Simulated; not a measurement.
Question: These are the eigenvalues of the occupied orbitals of an atom or ion with whole-number occupations (eV). Calculated with a radial shooting solver on a logarithmic mesh with Libxc functionals: non-relativistic Kohn-Sham, PBE, spin-unpolarised, spherical densities, point nucleus.

| orbital | eigenvalue |
|---|---|
| 1s | -85240.07 |
| 2s | -14562.26 |
| 2p | -14047.39 |
| 3s | -3596.064 |
| 3p | -3348.973 |
| 3d | -2887.656 |
| 4s | -895.3430 |
| 4p | -785.1030 |
| 4d | -580.8921 |
| 4f | -301.9542 |
| 5s | -230.1219 |
| 5p | -191.0225 |
| 5d | -125.1101 |

Which element is it, and in what charge state? The configuration may be excited.

Answer: Z = 85, astatine, charge +7: At7+ in [Xe] 4f14 5d10. The list shows which subshells hold electrons but not how many an open one holds; the 1s level, -3132.5 hartree, gives Z - s = 79.2 by -(Z - s)^2/2, which with screening narrows Z to a few neighbours, and the depths of the outer levels then fix element, charge and occupations together.

Run time: the calculation behind this took 0.82 s (wall time) on one thread (processor not recorded).
